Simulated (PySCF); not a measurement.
This script is equivalent to a calculation on Ds⁶⁴⁺ (darmstadtium, charge +64).

```python
from pyscf import gto, scf, dft, mp, cc
mol = gto.M(atom="Ds 0 0 0", charge=64, spin=0, symmetry="D2h",
            basis=gto.etbs([(0, 17, 11, 2.5), (1, 11, 14, 2.5), (2, 8, 14, 2.5), (3, 4, 66, 2.7), (4, 3, 99, 2.7)]))
mf = scf.UHF(mol)
mf.irrep_nelec = {'Ag': (8, 8), 'B1g': (2, 2), 'B2g': (2, 2), 'B3g': (2, 2), 'B1u': (3, 3), 'B2u': (3, 3), 'B3u': (3, 3)}
mf.kernel()
```

(1) What total energy does it give?

(2) Which occupied shell lies highest, and where?

A non-relativistic calculation at this Z misses sizeable relativistic shifts. Spin-orbit coupling, which splits the p, d and f shells strongly at this Z, is absent.

Answers

(1) -35978.39324 hartree (calculated).

(2) 4d, at -4605.2 eV.
